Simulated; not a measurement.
Level of theory: the program with frozen-core CCSD(T)/cc-pVTZ // B3LYP-D3(BJ)/def2-TZVP.

Input:
```yaml
crystal:
  periodic: [false, false, false]
  atoms:
    - { symbol: C, position_ang: [-1.078824, 0.255682, -0.186341] }
    - { symbol: C, position_ang: [0.11443, -0.463146, 0.234062] }
    - { symbol: C, position_ang: [1.444844, 0.108453, 0.229874] }
    - { symbol: O, position_ang: [1.599226, -0.322168, -0.896456] }
    - { symbol: H, position_ang: [-1.650771, -0.311499, -0.924564] }
    - { symbol: H, position_ang: [-0.899503, 1.27927, -0.505474] }
    - { symbol: H, position_ang: [-1.710184, 0.272468, 0.722768] }
    - { symbol: H, position_ang: [0.065458, -1.522976, 0.47255] }
    - { symbol: H, position_ang: [2.115326, 0.703916, 0.853582] }
basis:
  gaussian: { orbitals: cc-pVTZ }
correlation:
  method: ccsd_t
total_charge: 1
```

Output:

```
Functional definition: HF
1085 factors; integrals over basis functions are off by at most 1.1e-3 eV
mean field evaluation 1: about -5194.7022 eV, gradient 5.0e1 eV
mean field evaluation 2: about -5194.7033 eV, gradient 5.0e1 eV
mean field evaluation 4: about -5199.6980 eV, gradient 7.1e0 eV
mean field evaluation 8: about -5199.8359 eV, gradient 5.0e-1 eV
mean field evaluation 16: about -5199.6979 eV, gradient 7.1e0 eV
mean field -5199.83847439 eV, -191.0905393569 hartree, gradient 4.9e-6 eV, S^2 0.000000; 0 other end points of the search recorded, 0 dependent functions left out
4 core orbitals not correlated
reference -5199.83847439 eV, -191.0905393569 hartree; 11, 11 occupied and 175, 175 virtual orbitals, 1085 factors
second order -19.22193065 eV of doubles, -0.00000000 eV of singles
cycle   1  -19.08101996 eV  change    1.4e-1 eV  update   1.5e-1
cycle   2  -19.69393759 eV  change   -6.1e-1 eV  update   5.8e-2
cycle   3  -19.90466018 eV  change   -2.1e-1 eV  update   3.3e-2
cycle   4  -19.89658517 eV  change    8.1e-3 eV  update   1.2e-2
cycle   5  -19.88860351 eV  change    8.0e-3 eV  update   6.2e-3
cycle   6  -19.89368857 eV  change   -5.1e-3 eV  update   2.5e-3
cycle   7  -19.89263477 eV  change    1.1e-3 eV  update   1.2e-3
cycle   8  -19.89286595 eV  change   -2.3e-4 eV  update   4.0e-4
cycle   9  -19.89307909 eV  change   -2.1e-4 eV  update   1.3e-4
cycle  10  -19.89302839 eV  change    5.1e-5 eV  update   5.0e-5
cycle  11  -19.89304118 eV  change   -1.3e-5 eV  update   2.3e-5
cycle  12  -19.89306780 eV  change   -2.7e-5 eV  update   1.1e-5
cycle  13  -19.89306627 eV  change    1.5e-6 eV  update   5.7e-6
perturbative correction -0.95101962 eV, -0.0349493264 hartree
Total energy: -5220.68256028 eV, -191.8565453847 hartree
```

Cost: roughly 110 core-seconds.
